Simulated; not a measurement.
Consider the formal exchange of groups at the Sn–Cl bond: `[Cl][SnH3]` + `CCNCF` → `CC[NH][SnH3]` + `FCCl`.

Isolated molecules relaxed with PBE0-D4/def2-TZVP; ΔE leaves out vibrations. CCSD(T)/CBS adds triple-zeta CCSD(T) − MP2 to the extrapolated MP2 energy (def2 sets, frozen cores). This one scheme is used for every species. DFT in def2-TZVPP. B3LYP here is the variant with VWN-RPA as its local correlation; programs differ in this. Elements past krypton have def2 core potentials. For Sn outer-core shells are correlated without core-valence functions, which leaves a few kJ/mol of doubt a bond. Each species was taken in one conformer, which may not be the lowest.

```csv
level,ΔE (kcal/mol),difference from CCSD(T)/CBS
PBE-D4,32.1,-0.1
revPBE-D4,31.3,-0.9
B3LYP-D4,33.4,1.2
BHLYP-D4,35.4,3.2
PBE,32.3,0.1
revPBE,31.6,-0.6
BLYP,32.3,0.1
CAM-B3LYP,34.6,2.4
LC-ωPBE,34.3,2.1
RPA@PBE/def2-TZVPP,30.3,-1.9
HF/def2-SVP,42.5,10.3
HF/def2-TZVPP,37.3,5.1
MP2/def2-TZVPP,31.6,-0.6
HF/def2-QZVPP,37.3,5.1
HF/CBS(def2),37.3,5.1
CCSD/CBS(def2),33.0,0.8
CCSD(T)/CBS,32.2,0
```

Largest T1 diagnostic among the species: 0.012.

From PBE to PBE0 (25 % exact exchange), in def2-TZVPP and without D4, ΔE moves by +1.6 kcal/mol. In def2-TZVPP, CCSD(T) changes the Hartree–Fock value by −5.6 kcal/mol (the triples alone add −0.9 kcal/mol) and MP2 changes it by −5.7 kcal/mol.

CCSD(T)/CBS has its own doubt, a few kJ/mol and more with outer-core shells, so smaller differences from it don't rank the levels.

Wall-clock times of runs on species here (5 to 13 atoms): revPBE-D4/def2-TZVPP single point (4 runs), 0.55 to 2.7 s each on 2 to 4 threads; PBE0-D4/def2-TZVPP single point (4 runs), 0.6 to 3.5 s each on 2 to 4 threads; CCSD(T)/def2-QZVPP single point, 20 s on 4 threads; CCSD(T)/def2-TZVPP single point (4 runs), 2.4 s to 5.7 min each on 2 to 4 threads. They ran on Arm Neoverse V1 or Arm Neoverse V2 (where recorded). Some hosts were shared with other jobs. The program was a development build.
